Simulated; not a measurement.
Computed with an electronic-structure code on PBE0-D4/def2-TZVP structures; ΔE is electronic, products minus reactants. CCSD(T)/CBS is the MP2 limit (def2-TZVPP, def2-QZVPP) plus CCSD(T) − MP2 in def2-TZVPP, frozen cores. DFT in def2-TZVPP. B3LYP here is the variant with VWN-RPA as its local correlation; programs differ in this. def2 core potentials past Kr. For Sn outer-core shells are correlated without core-valence functions, which leaves a few kJ/mol of doubt a bond. One conformer a species, not always the lowest.

Reaction (redistribution): `C[O][SnH]([F])[O]C` + `C[NH][SnH2][NH]C` → `C[NH][SnH]([F])[O]C` + `C[NH][SnH2][O]C`

```json
{"level": "PBE0-D4", "ΔE (kJ/mol)": "-4.2"}
{"level": "ωB97M-V", "ΔE (kJ/mol)": "-4.3"}
{"level": "r2SCAN", "ΔE (kJ/mol)": "-3.8"}
{"level": "PBE0", "ΔE (kJ/mol)": "-4.5"}
{"level": "B3LYP", "ΔE (kJ/mol)": "-4.5"}
{"level": "CCSD/def2-TZVPP", "ΔE (kJ/mol)": "-3.4"}
{"level": "MP2/def2-QZVPP", "ΔE (kJ/mol)": "-3.2"}
{"level": "MP2/CBS(def2)", "ΔE (kJ/mol)": "-3.7"}
```

Question: What does CCSD(T)/CBS give? (Estimate.)

Answer: The calculation gave: -4.0 kJ/mol. The listed levels differ from it by -0.2, -0.3, 0.2, -0.5, -0.5, 0.6, 0.8, 0.3 kJ/mol.

Largest T1 diagnostic among the species: 0.014.

CCSD(T)/CBS has its own doubt, a few kJ/mol and more with outer-core shells, so smaller differences from it don't rank the levels.

Wall times of runs on species here (13 to 15 atoms): PBE0-D4/def2-TZVPP single point (4 runs), 2.5 to 4.4 s each; wB97M-V/def2-TZVPP single point (4 runs), 3.8 to 6.5 s each; CCSD(T)/def2-TZVPP single point (4 runs), 6.5 to 11 s each; PBE0-D4/def2-TZVP relaxation (4 runs), 18 to 56 s each. They ran on one NVIDIA H100 GPU, with 2 threads of AMD EPYC 7R13. The hosts and some GPUs were shared, and the program was a development build.
